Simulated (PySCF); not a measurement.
## Splitting trees

Atom-mapped SMILES (the numbers label the heavy atoms): `[CH2:1]=[C:2]([CH3:3])[CH2:4][B:5]([CH3:6])[CH3:7]`; H(Xn) means a hydrogen on atom n. Ha(C1) is cis to C3; Hb(C1) is trans to C3.

[PySCF 2.14.0 with density-fitted response routines: spin–spin couplings from B3LYP/pcJ-1 (spin–dipole term only in couplings to heteroatoms); coordinates at the PBE0-D3(BJ)/def2-SVP level; σ from GIAO-B3LYP/pcSseg-1; fast rotation and ring inversion assumed for equivalent nuclei; in vacuum; relativity neglected; a single conformation]

δ = σ(ref) − σ, references computed at the same level: TMS for ¹H (σ = 31.38 ppm).

Spectrometer: 800 MHz for ¹H. First-order analysis; couplings under 1 Hz (under 4 Hz in carbon signals) are ignored, and nearly equal couplings are merged; the smaller ones broaden or split the lines further.

(1) What pattern does H(C4) show (¹H)?

(2) What pattern does Ha(C1) show (¹H)?

(3) What pattern does H(C6)/H(C7) show (¹H)?

(4) What pattern does H(C3) show (¹H)?

## Answers

(1) A octet at δ 2.08: 1.4 Hz to H(C6)/H(C7) and Hb(C1) (7 × ¹H, 4 bonds away). Lines in Hz from the centre (relative intensity): +4.9 (1), +3.5 (7), +2.1 (21), +0.7 (35), -0.7 (35), -2.1 (21), -3.5 (7), -4.9 (1). The outer lines are 9.8 Hz apart, the sum of the couplings kept, or 0.012 ppm at this field.

(2) A doublet of quartets at δ 4.97: 2.7 Hz to Hb(C1) (1 × ¹H, 2 bonds away), 2.0 Hz to H(C3) (3 × ¹H, 4 bonds away). Lines in Hz from the centre (relative intensity): +4.3 (1), +2.4 (3), +1.6 (1), +0.3 (3), -0.3 (3), -1.6 (1), -2.4 (3), -4.3 (1). The outer lines are 8.7 Hz apart, the sum of the couplings kept, or 0.011 ppm at this field.

(3) A triplet at δ 0.87: 1.4 Hz to H(C4) (2 × ¹H, 4 bonds away). Lines in Hz from the centre (relative intensity): +1.4 (1), +0.0 (2), -1.4 (1). The outer lines are 2.8 Hz apart, the sum of the couplings kept, or 0.003 ppm at this field.

(4) A triplet at δ 1.66: 1.7 Hz to Ha(C1) and Hb(C1) (2 × ¹H, 4 bonds away). Lines in Hz from the centre (relative intensity): +1.7 (1), +0.0 (2), -1.7 (1). The outer lines are 3.4 Hz apart, the sum of the couplings kept, or 0.004 ppm at this field.

Wall-clock times with 20 atoms in the input: B3LYP/pcSseg-1 NMR shielding, 38 s; B3LYP/pcJ-1 indirect spin-spin coupling, 2.2 min. They ran on one thread (processor not recorded). This isn't a like-for-like benchmark.
